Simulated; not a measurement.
Ac II, configuration [Rn] 7p2 (not the ground configuration). Method: Dirac Kohn-Sham, PBE, spin-unpolarised, spherical densities, finite nucleus; open shells fill j = l - 1/2 first; Fermi nuclear charge, rms radius 5.6697 fm; computed with a radial shooting solver on a logarithmic mesh with Libxc functionals.

Normalised radial functions P(r) = r R(r) (large component), r in bohr:

```
   r/bohr * 5d5/2 (the largest magnitude, 1.06, reaches the edge; | marks zero)
 0.002078                             *
 0.003385                             *
 0.005515                             *
 0.008984                             *
  0.01464                             |*
  0.02384                             | *
  0.03884                             |   *
  0.06327                             |        *
   0.1031                             |          *
   0.1679                             *
   0.2735             *               |
   0.4456                           * |
    0.726                             |                          *
    1.183                             |                      *
    1.927                             |     *
    3.164                             *
    5.154                             *
    8.396                             *
    13.68                             *
```

5d5/2: eigenvalue -86.184 eV, 2 radial nodes at r = 0.166, 0.458 bohr, <r> = 0.974 bohr, 90 % of the charge inside 1.42 bohr.

The calculation behind this took 0.2 s of wall time on one thread (processor not recorded).
